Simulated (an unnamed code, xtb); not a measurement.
## Relative energy of two structures of CH2BLiMg

Structure I is a singlet given by its coordinates and structure II is a singlet given by its coordinates. Both are isolated molecules in the gas phase, relaxed with B3LYP-D3(BJ)/def2-SVP.

I (Å):

```xyz
6

C    -0.5969    1.4977    2.6785
B    -1.7403    1.6696    2.0025
Li   -1.1022   -0.4606    2.9230
Mg   -1.6592    1.2316    5.2790
H    -2.8245    1.7110    1.5214
H     0.4200    1.5923    3.0415
```

Close contacts (Å): C1–B2 1.34, C1–Li3 2.04, B2–Li3 2.41, Li3–Mg4 2.95, C1–H6 1.08, B2–H5 1.19.

II (Å):

```xyz
6

C    -0.1203    1.2999    3.2878
B    -0.5059    2.5198    2.8870
Li   -4.3181   -1.0425    2.2684
Mg   -2.0572    0.4379    2.7709
H    -0.9793    3.5364    2.4979
H     0.4741    0.4825    3.6787
```

Close contacts (Å): C1–B2 1.34, C1–Mg4 2.18, B2–Mg4 2.60, Li3–Mg4 2.75, C1–H6 1.08, B2–H5 1.19.

Energies in hartree; the thermal terms are from B3LYP-D3(BJ)/def2-SVP harmonic frequencies (ideal gas, rigid rotor, one conformer each, 298.15 K, 1 atm) and include the zero-point energy:

|  | I | II |
| --- | --- | --- |
| E, CCSD(T)/def2-TZVPP | −271.285840 | −271.283876 |
| zero-point energy | 0.026116 | 0.025986 |
| H(298 K) − E | 0.033179 | 0.033127 |
| G(298 K) − E | −0.002678 | −0.002915 |

Q: Work out ΔE, ΔE₀, ΔH and ΔG for I → II in kJ/mol (1 Eh = 2625.50 kJ/mol) and the equilibrium ratio [II]/[I].

A: 1. ΔE = −271.283876 − (−271.285840) = +0.001964 Eh = +5.16 kJ/mol.
2. ΔE₀ = ΔE + ΔZPE = +0.001964 + (−0.000130) Eh = +4.82 kJ/mol.
3. ΔH = ΔE + (−0.000052) Eh = +5.02 kJ/mol.
4. ΔG = ΔE + (−0.000237) Eh = +4.53 kJ/mol, so ΔS = (ΔH − ΔG)/T = +1.6 J/(mol K).
5. kT = 0.9442 mEh, so K = [II]/[I] = exp(−ΔG/kT) = exp(−1.83) ≈ 0.16.

Structure I is favoured at this temperature. An error of 4 kJ/mol in ΔG would change K by a factor of 5. HF/def2-TZVPP gave ΔE the other sign. Mirror images and further conformers aren't counted.

Other levels gave ΔE = +20.4 (B3LYP-D3(BJ)/def2-SVP); −11.9 (HF/def2-TZVPP); +4.8 (MP2/def2-TZVPP) kJ/mol. The correlated steps freeze 3 core orbitals; the last core shell of Li and Mg is correlated, in a basis made for valence electrons. Programs: unnamed code.

The unnamed code was a development build.
